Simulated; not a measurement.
Basis-set extrapolation for `C=C1[SiH2][SiH2]S1` (PBE0-D4/def2-TZVP geometry, frozen core). Multiplicity 1, RHF reference.

```tsv
	def2-TZVPP	def2-QZVPP
HF	-1054.672320	-1054.704382
MP2 correlation	-0.732245	-0.786502
CCSD(T) correlation	-0.829636	not run
```

Energies in hartree. Use E(X) = E(∞) + A·exp(−7.88·√X) for Hartree–Fock and E(X) = E(∞) + B·X^(−2.97) for correlation, with X = 3 and 4, and add CCSD(T) minus MP2 of the smaller set to the MP2 limit.

Question: What is the CCSD(T) energy at the basis-set limit?

Answer: HF limit: -1054.704382 + (-0.032062) × 0.13774 = -1054.70880. MP2 limit: -0.786502 + (-0.054257) × 0.74074 = -0.82669. Higher-order term: -0.829636 − (-0.732245) = -0.09739. Total: -1055.63288 hartree, 3.56 eV below CCSD(T)/def2-TZVPP.

Wall-clock times of runs on this molecule (11 atoms): PBE0-D4/def2-TZVPP single point, 4.1 s; CCSD(T)/def2-TZVPP single point, 2.8 min. They ran on 4 threads of Arm Neoverse V1. The hosts were shared with other jobs. The program was a development build.
